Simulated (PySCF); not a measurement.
C₄H₆ClF. Atoms are numbered in the order given.

```xyz
12

F     -2.0172    -0.7509     0.1191
C     -1.0143     0.1739     0.2337
C     -1.0408     1.3784    -0.7251
C      0.5018     1.2490    -0.8333
C      0.3502    -0.2060    -0.3466
Cl     1.5936    -0.8859     0.7503
H     -0.9279     0.4760     1.2906
H     -1.4606     2.3211    -0.3481
H     -1.5449     1.1008    -1.6627
H      1.0236     1.8607    -0.0838
H      0.9712     1.3995    -1.8144
H      0.2205    -0.9108    -1.1795
```
Charge 0, spin multiplicity 1.

Geometry optimised at B3LYP-D3(BJ)/def2-SVP.

All values below come from HF/def2-TZVP (PySCF).

ESP charges are fitted to the potential on shells at 1.4 to 2.0 van der Waals radii. Atomic charges (e):

| atom | ESP fit | meta-Löwdin | IAO | Mulliken | Löwdin |
|---|---|---|---|---|---|
| F1 | -0.31 | -0.36 | -0.37 | -0.30 | 0.07 |
| C2 | 0.37 | 0.27 | 0.25 | 0.19 | -0.28 |
| C3 | … | -0.19 | -0.25 | -0.20 | -0.20 |
| C4 | -0.11 | -0.17 | -0.23 | -0.23 | -0.21 |
| C5 | … | -0.03 | -0.08 | 0.08 | -0.43 |
| Cl6 | … | -0.16 | -0.14 | -0.19 | 0.26 |
| H7 | … | 0.10 | 0.13 | 0.08 | 0.13 |
| H8 | 0.11 | 0.10 | 0.13 | 0.12 | 0.12 |
| H9 | 0.13 | 0.10 | 0.13 | 0.11 | 0.14 |
| H10 | … | 0.10 | 0.13 | 0.11 | 0.13 |
| H11 | … | 0.10 | 0.13 | 0.12 | 0.12 |
| H12 | 0.19 | 0.12 | 0.15 | 0.12 | 0.14 |

Q: Complete the blanks. (An estimate is asked for; the answer gives what the named calculation found.)

A: 
- C3, ESP fit: -0.30
- C5, ESP fit: -0.17
- Cl6, ESP fit: -0.18
- H7, ESP fit: 0.07
- H10, ESP fit: 0.10
- H11, ESP fit: 0.09

Computed Mayer and Wiberg (Löwdin basis) orders of the bonds:
```
bond    Mayer  Wiberg
------  -----  ------
F1–C2    0.92    1.62
C2–C3    0.98    1.14
C3–C4    0.96    1.15
C2–C5    1.02    1.14
C4–C5    1.00    1.15
C5–Cl6   0.97    1.57
C2–H7    1.01    0.84
C3–H8    0.98    0.89
C3–H9    0.97    0.86
C4–H10   0.97    0.86
C4–H11   0.98    0.89
C5–H12   0.97    0.84
```
